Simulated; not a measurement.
Reaction (isomerisation): `O[Si](O)(O)CF` → `O[SiH2]OC(O)F`

Computed with an electronic-structure code on PBE0-D4/def2-TZVP structures; ΔE is electronic, products minus reactants. CCSD(T)/CBS is the MP2 limit (def2-TZVPP, def2-QZVPP) plus CCSD(T) − MP2 in def2-TZVPP, frozen cores. DFT in def2-TZVPP. B3LYP here is the variant with VWN-RPA as its local correlation; programs differ in this. One conformer a species, not always the lowest.

`O[Si](O)(O)CF`:

Cartesian coordinates in Å:
```
O -0.233 -1.382 -1.069
Si 0.101 -0.421 0.212
O 1.691 -0.589 0.563
O -0.723 -0.784 1.570
C -0.438 1.330 -0.219
F -0.331 1.528 -1.602
H -0.677 -0.963 -1.809
H 2.254 -0.880 -0.156
H -0.334 -1.429 2.164
H -1.482 1.500 0.064
H 0.172 2.089 0.280
```

`O[SiH2]OC(O)F`:

Cartesian coordinates in Å:
```
O -0.787 1.639 -1.209
Si 0.024 0.234 -1.409
O 0.825 -0.230 -0.027
C 0.293 -0.187 1.230
O 0.824 -1.136 2.032
F -1.090 -0.377 1.113
H -1.627 1.598 -0.747
H 1.096 0.474 -2.390
H -0.892 -0.854 -1.824
H 0.422 0.785 1.711
H 0.912 -1.948 1.519
```

| level | ΔE (kJ/mol) | difference from CCSD(T)/CBS |
| --- | --- | --- |
| PBE-D4 | 162.4 | -16.6 |
| r2SCAN-D4 | 168.5 | -10.5 |
| PBE0-D4 | 166.1 | -12.9 |
| B3LYP-D4 | 171.0 | -8.0 |
| ωB97X-V | 162.3 | -16.7 |
| ωB97M-V | 170.5 | -8.5 |
| B2PLYP | 171.8 | -7.2 |
| PBE | 160.9 | -18.1 |
| r2SCAN | 168.2 | -10.8 |
| PBE0 | 164.8 | -14.2 |
| B3LYP | 168.5 | -10.5 |
| HF/def2-TZVPP | 161.1 | -17.9 |
| MP2/def2-TZVPP | 177.4 | -1.6 |
| SCS-MP2/def2-TZVPP | 171.9 | -7.1 |
| CCSD/def2-TZVPP | 171.3 | -7.7 |
| CCSD(T)/def2-TZVPP | 169.5 | -9.5 |
| HF/def2-QZVPP | 162.4 | -16.6 |
| MP2/def2-QZVPP | 183.3 | 4.3 |
| SCS-MP2/def2-QZVPP | 178.1 | -0.9 |
| HF/CBS(def2) | 162.6 | -16.4 |
| MP2/CBS(def2) | 186.9 | 7.9 |
| CCSD/CBS(def2) | 180.9 | 1.9 |
| CCSD(T)/CBS | 179.0 | 0 |

Largest T1 diagnostic among the species: 0.012.

From PBE to PBE0 (25 % exact exchange), in def2-TZVPP and without D4, ΔE moves by +4.0 kJ/mol. In def2-TZVPP, CCSD(T) changes the Hartree–Fock value by +8.4 kJ/mol (the triples alone add −1.8 kJ/mol) and MP2 changes it by +16.3 kJ/mol.

CCSD(T)/CBS has its own doubt, a few kJ/mol and more with outer-core shells, so smaller differences from it don't rank the levels.

Wall-clock times of runs on species here (11 atoms): PBE-D4/def2-TZVPP single point (2 runs), 2.8 to 2.9 s each; B3LYP-D4/def2-TZVPP single point (2 runs), 5.5 s each; r2SCAN-D4/def2-TZVPP single point (2 runs), 5 to 6 s each; wB97M-V/def2-TZVPP single point (2 runs), 13 s each; MP2/def2-QZVPP single point (2 runs), 27 to 28 s each; CCSD(T)/def2-TZVPP single point (2 runs), 5.7 to 5.9 min each. They ran on 4 threads of Arm Neoverse V1. The hosts were shared, so the times are rough. The program was a development build.
